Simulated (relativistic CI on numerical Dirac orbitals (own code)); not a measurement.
U⁶⁴⁺: q coefficients

Computed by Dirac-Coulomb-Breit CI, orbitals from a KLI potential per configuration, derivatives by finite differences, unscaled Slater integrals, QED left out (own radial code, finite nucleus).

CI space (outside the closed core [Ne] 3s2): 3p⁶3d¹⁰, 3p⁶3d⁹4s, 3p⁶3d⁹4p, 3p⁶3d⁹4d, 3p⁵3d¹⁰4s, 3p⁶3d⁹4f, 3p⁵3d¹⁰4p, 3p⁶3d⁸4s². Levels of other configurations are missing.

With x = (α/α₀)² − 1 an excitation energy changes as ω = ω₀ + qx; K = 2q/ω₀ is the relative enhancement. Terms are leading LS components, so labels can repeat.

Lowest level 3p⁶3d¹⁰ ¹S0.

| Level | ω₀ (cm⁻¹) | q (cm⁻¹) | K |
| --- | --- | --- | --- |
| 3p⁶3d⁹4s ³D3 | 21665922 | -5.152e+06 | -0.476 |
| 3p⁶3d⁹4s ¹D2 | 21687868 | -5.146e+06 | -0.475 |
| 3p⁶3d⁹4p ³P°2 | 22857764 | -4.82e+06 | -0.422 |
| 3p⁶3d⁹4p ³F°3 | 22869264 | -4.823e+06 | -0.422 |
| 3p⁶3d⁹4s ³D1 | 23188107 | -3.588e+06 | -0.309 |
| 3p⁶3d⁹4s ³D2 | 23200757 | -3.588e+06 | -0.309 |
| 3p⁶3d⁹4p ³F°2 | 24377531 | -3.264e+06 | -0.268 |
| 3p⁶3d⁹4p ³D°1 | 24418289 | -3.25e+06 | -0.266 |
| 3p⁶3d⁹4p ³F°4 | 25499247 | -1.155e+06 | -0.0906 |
| 3p⁶3d⁹4p ¹D°2 | 25516679 | -1.161e+06 | -0.091 |
| 3p⁶3d⁹4p ¹P°1 | 25529575 | -1.16e+06 | -0.0909 |
| 3p⁶3d⁹4p ³D°3 | 25555291 | -1.15e+06 | -0.09 |
| 3p⁶3d⁹4p ³P°0 | 26987522 | 417000 | 0.0309 |
| 3p⁶3d⁹4p ³P°1 | 27028980 | 369400 | 0.0273 |
| 3p⁶3d⁹4p ³F°3 | 27036231 | 408900 | 0.0303 |
| 3p⁶3d⁹4p ³D°2 | 27060523 | 348400 | 0.0257 |
| 3p⁶3d⁹4d ³P1 | 27125330 | -1.049e+06 | -0.0774 |
| 3p⁶3d⁹4d ³G4 | 27180458 | -1.029e+06 | -0.0757 |
| 3p⁶3d⁹4d ³D2 | 27195726 | -1.035e+06 | -0.0761 |
| 3p⁶3d⁹4d ³F3 | 27224349 | -1.022e+06 | -0.0751 |
| 3p⁵3d¹⁰4s ³P°2 | 27419508 | -3.201e+06 | -0.234 |
| 3p⁵3d¹⁰4s ¹P°1 | 27456341 | -3.21e+06 | -0.234 |
| 3p⁶3d⁹4d ¹P1 | 27689582 | -454400 | -0.0328 |

At this charge energies of transitions that change n are usually good to better than 1 %, and those within a shell (Δn = 0) to a few per cent.
